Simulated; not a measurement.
Po XL, 45 electrons, occupied as [Kr] 4d9 (the NIST ground configuration). Method: scalar-relativistic Kohn-Sham, PBE, spin-unpolarised, spherical densities, point nucleus; computed with a radial shooting solver on a logarithmic mesh with Libxc functionals.

Normalised radial functions P(r) = r R(r), r in bohr:

r              3p
0.001905   0.0423
0.002461   0.0640
0.003179   0.0966
0.004107   0.1449
0.005305   0.2156
0.006908   0.3210
0.008923   0.4642
0.01153    0.6555
0.01489    0.8958
0.01923    1.1692
0.02484    1.4304
0.03209    1.5914
0.04179    1.5134
0.05398    1.0576
0.06973    0.1653
0.09007   -1.0284
0.1164    -2.1386
0.1503    -2.6746
0.1957    -2.3669
0.2528    -1.5048
0.3266    -0.6606
0.4218    -0.1856
0.5449    -0.0300
0.7039    -0.0024
0.9166    -0.0001
1.184     0.0000
1.529     0.0000
1.976     0.0000

3p: eigenvalue -5026.7 eV, 1 radial node at r = 0.0724 bohr, <r> = 0.170 bohr, 90 % of the charge inside 0.253 bohr.

The calculation behind this needed 0.11 s of wall time on one thread (processor not recorded).
